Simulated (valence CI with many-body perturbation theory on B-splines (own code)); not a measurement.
**Mt XLVI: electric-dipole lines**

Computed by valence CI with perturbative core correlation (CI+MBPT): four valence electrons over a frozen Dirac-Fock core [Kr] 4d10 4f14, a basis of 11 s, 11 p, 9 d, 7 f, 5 g, 2 h, 1 i functions for each j, with the one-electron correlation potential Σ1 (screened to all orders), the two-electron term Σ2, the three-electron term Σ3, Breit, model QED; selected single and double excitations, second order for the rest (own B-spline code, finite nucleus).

The last digits are not significant, and no measured levels were compared; by estimate large intervals hold to a few tenths of a per cent, small ones and those within an open d or f shell to about a per cent. The list stops below the first excitations out of the core. The start configuration was taken from a lighter ion of the sequence.

Lines 1 to 5 of 5 in falling wavelength, among levels below 2836700 cm⁻¹, chosen from the strongest by gf and those to the six lowest levels. Wavelengths and rates use the calculated energies. Electric multipoles are in the length gauge, E1 and E2 with the static RPA response of the core. Weak lines are less certain than strong ones. Lines between different terms over intervals too small for the method are left out, as are lines whose strength nearly cancels.

Levels are named by their leading jj configuration (3d3/2^4 stands for four electrons in 3d with j = 3/2), which in mixed levels can hold well under half, so a name can repeat and another be missing.

```
λ vac (Å)                   Upper                   Lower   A (s⁻¹)  log gf  Branch %
    121.7  (5s 5p1/2^2 5p3/2) J=2  (5s^2 5p1/2 5p3/2) J=2  2.19e+10   -0.61      48.3
    117.9  (5s 5p1/2^2 5p3/2) J=2  (5s^2 5p1/2 5p3/2) J=1  2.34e+10   -0.61      51.7
    109.6  (5s 5p1/2^2 5p3/2) J=1  (5s^2 5p1/2 5p3/2) J=2  6.36e+10   -0.46       2.9
    106.4  (5s 5p1/2^2 5p3/2) J=1  (5s^2 5p1/2 5p3/2) J=1  1.75e+10   -1.05       0.8
    36.78  (5s 5p1/2^2 5p3/2) J=1      (5s^2 5p1/2^2) J=0  2.11e+12    0.11      96.3
```

Q: How does gf follow from A for the line at 117.9 Å?

A: gf = 1.4992 × (2J+1)_upper × A / σ², with σ = 848497 cm⁻¹ and 2J+1 = 5: gf = 0.244.

The run behind this took 1.7 min on one thread of Arm Neoverse V2. The host was shared with other jobs, which can slow a run.
